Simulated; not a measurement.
A set of 12 reactions (ligand exchange), with CCSD(T)/CBS values in kJ/mol:

```tsv
reaction	ΔE
`C[SiH](Cl)[SiH2][AlH2]` + `[NH2][AlH2]` → `C[SiH](Cl)[NH][AlH2]` + `[AlH2][SiH3]`	-39.0
`O[SiH2][AlH][F]` + HCl → `[F][AlH][SiH2]Cl` + H₂O	-19.9
`BO[SiH](N)[SiH3]` + `N=C(O)[SiH3]` → `N=C([SiH3])O[SiH3]` + `BO[SiH2]N`	-89.8
`C=C[SiH](O)Cl` + `N[SiH](O)F` → `O[Si@H](F)N[Si@H](O)Cl` + `C=C`	-76.0
`O[C@@H](F)[Si@H](O)F` + H₂Se → `O[SiH](F)[SeH]` + `OCF`	-94.5
`[OH][In]([Cl])[Cl]` + `CNC` → `C[N](C)[In]([OH])[Cl]` + HCl	93.3
`NC[S][GeH3]` + `[NH2][GeH2][F]` → `[F][GeH2][NH][GeH3]` + `NCS`	46.4
`C[SiH2]C(C)S` + `NB(O)F` → `C[SiH2]OB(N)F` + `CCS`	-111.5
`[SiH3][S][AlH][SH]` + `CNC` → `C[N](C)[AlH][SH]` + `[SiH3]S`	33.8
`O[SiH2][SiH2]S` + H₂S → `S[SiH2]S` + `O[SiH3]`	-61.8
`OB(O)O[SiH3]` + `FBN[SiH3]` → `FBN([SiH3])[SiH3]` + `OB(O)O`	42.2
`BB(C)O` + CH₃OH → `COB(C)O` + BH₃	-161.5
```

Gas-phase electronic energies from the program, PBE0-D4/def2-TZVP geometries. CCSD(T)/CBS adds triple-zeta CCSD(T) − MP2 to the extrapolated MP2 energy (def2 sets, frozen cores). This one scheme is used for every species. Functionals use def2-TZVPP. B3LYP here is the variant with VWN-RPA as its local correlation; programs differ in this. def2 core potentials past Kr. For Ge, In, Se outer-core shells are correlated without core-valence functions, which leaves a few kJ/mol of doubt a bond. Scalar relativity is left out up to krypton. One conformer a species, not always the lowest. Close contacts that the SMILES don't draw, and that count in the energies: Al···Cl 2.52 Å in `C[SiH](Cl)[SiH2][AlH2]`.

Give the mean, mean absolute and largest difference (level minus CCSD(T)/CBS, kJ/mol) for: PBE-D4, r2SCAN-D4, PBE0-D4, ωB97M-V, B2PLYP, PBE, r2SCAN, PBE0, B3LYP, CCSD/def2-TZVPP, CCSD(T)/def2-TZVPP, SCS-MP2/def2-QZVPP, HF/CBS(def2), CCSD/CBS(def2). (Best estimate.)

Computed: 
| level | mean | mean absolute | largest |
| --- | --- | --- | --- |
| PBE-D4 | 10.0 | 11.0 | 27.0 |
| r2SCAN-D4 | 4.4 | 4.7 | 12.1 |
| PBE0-D4 | 7.2 | 8.2 | 19.5 |
| ωB97M-V | 1.6 | 2.9 | 11.2 |
| B2PLYP | -0.5 | 4.9 | 10.4 |
| PBE | 9.9 | 10.1 | 25.9 |
| r2SCAN | 4.4 | 5.0 | 13.9 |
| PBE0 | 7.1 | 7.5 | 18.4 |
| B3LYP | 1.9 | 6.6 | 17.9 |
| CCSD/def2-TZVPP | -1.3 | 3.9 | -9.2 |
| CCSD(T)/def2-TZVPP | -0.4 | 2.1 | 5.3 |
| SCS-MP2/def2-QZVPP | -3.9 | 5.1 | -13.0 |
| HF/CBS(def2) | -6.7 | 17.6 | -42.2 |
| CCSD/CBS(def2) | -0.9 | 2.2 | -6.4 |

The largest T1 diagnostic in the set is 0.015, for `C[N](C)[In]([OH])[Cl]` (customary mark 0.02).

CCSD(T)/CBS is a level of theory with its own doubt, and the functionals carry their triple-zeta basis error, so these figures describe this set and don't rank the functionals.

Wall times of runs on species here (2 to 15 atoms): PBE-D4/def2-TZVPP single point (46 runs), 0.2 to 14 s each on 2 to 4 threads, plus one NVIDIA H100 GPU for 5 of the runs; B97M-V/def2-TZVPP single point (37 runs), 0.55 to 16 s each on 2 to 4 threads, plus one NVIDIA H100 GPU for one of the runs; MP2/def2-QZVPP single point (34 runs), 4.3 to 33 s each on 2 to 4 threads, plus one NVIDIA H100 GPU for 6 of the runs; PBE0-D4/def2-TZVP vibrational analysis (36 runs), 0.8 s to 3.4 min each on 2 to 4 threads, plus one NVIDIA H100 GPU for one of the runs. They ran on various AMD EPYC, Arm Neoverse and Intel Xeon processors (where recorded). Some hosts and some GPUs were shared, and the program was a development build.
